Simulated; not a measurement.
Q: The mean radii <r> (bohr) of the occupied orbitals of an atom or ion are listed with their occupations. Calculated with a radial shooting solver on a logarithmic mesh with Libxc functionals: non-relativistic Kohn-Sham, LB94 model potential, spin-polarised, spherical densities, point nucleus.

orbital  occ.      <r>
1s up       1  0.01718
1s down     1  0.01718
2s up       1  0.07188
2s down     1  0.07189
2p up       3  0.06063
2p down     3  0.06063
3s up       1   0.1766
3s down     1   0.1767
3p up       3   0.1674
3p down     3   0.1674
3d up       5   0.1450
3d down     5   0.1450
4s up       1   0.3427
4s down     1   0.3425
4p up       3   0.3374
4p down     2   0.3371

Name the element and its charge. Open shells, if any, are filled with parallel spins first.

A: Z = 88, radium, charge +53: Ra53+ in [Ar] 3d10 4s2 4p5. The 1s radius gives Z: for a bare nucleus <r> = 1.5/Z, 0.01705 bohr for Z = 88, and screening makes it slightly larger (0.01718 here). The occupations add up to 35, and the charge is Z minus that.

Run time: the calculation behind this took 0.21 s of wall time on one thread (processor not recorded).
